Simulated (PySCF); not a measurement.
Finite-field polarisability of S⁻ (sulfur, charge -1)

[Ne] 3s2 3p5, 2P determinant. Calculation: PySCF 2.14, in dyall-av3z (19s12p3d2f, 84 functions); the spin-free X2C one-electron Hamiltonian (Gaussian nucleus). Frozen: [Ne]. Energy changes in a uniform field (μhartree):

```tsv
axis	F (au)	HF	MP2	CCSD	CCSD(T)
x	0.0025	-99.064	-107.078	-106.957	-109.096
x	0.005	-396.410	-428.532	-428.076	-436.656
y	0.0021	-99.637	-110.851	-109.431	-113.200
y	0.0042	-398.932	-443.863	-438.208	-453.323
```

By symmetry the remaining axis equals y.

Derive α along x at CCSD(T) from the two fields.

With ΔE = −αF²/2 − γF⁴/24, α = −(16 ΔE(F) − ΔE(2F))/(6F²) = 34.90 bohr³.

And the mean polarisability at each level?

The components xx, yy, zz at CCSD(T) are 34.90, 51.32, 51.32, the third axis being equal by symmetry to one of the two computed. Means: HF 40.68, MP2 44.92, CCSD 44.48, CCSD(T) 45.85 bohr³.

The polarisability of an anion needs two sets of diffuse s and p functions; this basis lacks them, so these values show the method and not the converged property.
